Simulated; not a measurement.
This triplet is an excited state, 1.53 eV above the relaxed singlet at the level frozen-core CCSD(T)/cc-pVTZ // B3LYP-D3(BJ)/def2-TZVP.

Species: C2H3NSi, SMILES `[C-]#[N+][Si]C` (excited triplet) (charge 0, multiplicity 3).

Q: Give a relaxed geometry from B3LYP-D3(BJ)/def2-TZVP.

A: the end point of this relaxation (outside a Z-matrix the atoms follow the SMILES, hydrogens last).
Cartesian coordinates (Å) in one orientation:
```xyz
7

C      2.972     0.423     0.131
N      1.926    -0.117     0.225
Si     0.451    -0.992     0.389
C     -1.113     0.027     0.068
H     -1.162     0.848     0.785
H     -1.990    -0.608     0.185
H     -1.084     0.419    -0.950
```
